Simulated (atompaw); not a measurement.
# antimony PAW (atompaw): all-electron and pseudo phase curves

atompaw 4.2.0.5 input, output lines left out:

```
Sb 51
GGA-PBESOL scalarrelativistic loggrid 1500 logderivrange -5 5 251
5 5 4 0 0 0
5 1 2
0 0 0
c
c
c
c
v
c
c
c
v
c
v
2
2.40 1.75 2.35 1.50
y
-1.2
n
y
1.65
n
y
-1.2
n
custom rrkj vanderbiltortho besselshape
bessel
2.40
1.85
2.40
2.40
1.25
2.40
```

The phase is arctan(r·u′/u) with u = r·R(r), unwrapped; energies in Ry, scanned from -5 to 5 Ry. A pole is an energy at which the radial function vanishes at the test radius. The pseudo phase is shifted by a multiple of π to meet the all-electron one at the reference energy, and phase errors are pseudo minus all-electron; the curves can meet again beyond the range given. Levels narrower than the energy grid can be missing from the lists of poles.

**Question.** For each channel, where are the poles, and over which energies does the pseudopotential scatter like the atom?

**Answer.**

```json
{"channel": "s", "radius (bohr)": "2.41", "reference energy (Ry)": "-1.52", "poles, all-electron": "0.12", "poles, pseudo": "0.10, 1.98", "unbroken range about the reference energy with phases within 0.05 rad": "below 1.1", "phase error 1 Ry above the reference energy (rad)": "-0.000"}
{"channel": "p", "radius (bohr)": "2.41", "reference energy (Ry)": "-0.88", "poles, all-electron": "1.56", "poles, pseudo": "1.56", "unbroken range about the reference energy with phases within 0.05 rad": "below 4.8", "phase error 1 Ry above the reference energy (rad)": "-0.000"}
{"channel": "d", "radius (bohr)": "2.41", "reference energy (Ry)": "-3.08", "poles, all-electron": "-3.00, 4.10", "poles, pseudo": "-3.00, 3.54", "unbroken range about the reference energy with phases within 0.05 rad": "below 0.4", "phase error 1 Ry above the reference energy (rad)": "-0.000"}
```

Phases in the p channel:

| E (Ry) | all-electron | pseudo |
| --- | --- | --- |
| -5.00 | 1.347 | 1.346 |
| -4.52 | 1.329 | 1.328 |
| -4.04 | 1.306 | 1.305 |
| -3.56 | 1.276 | 1.275 |
| -3.08 | 1.234 | 1.233 |
| -2.60 | 1.171 | 1.170 |
| -2.12 | 1.063 | 1.062 |
| -1.64 | 0.845 | 0.844 |
| -1.16 | 0.289 | 0.288 |
| -0.68 | -0.666 | -0.666 |
| -0.20 | -1.165 | -1.165 |
| 0.28 | -1.366 | -1.366 |
| 0.76 | -1.471 | -1.471 |
| 1.24 | -1.537 | -1.537 |
| 1.72 | -1.586 | -1.586 |
| 2.20 | -1.627 | -1.627 |
| 2.68 | -1.664 | -1.665 |
| 3.16 | -1.703 | -1.704 |
| 3.64 | -1.747 | -1.751 |
| 4.12 | -1.802 | -1.813 |
| 4.60 | -1.882 | -1.912 |

Run time: the atompaw run behind this took 2.6 s (wall time) on one thread (processor not recorded).
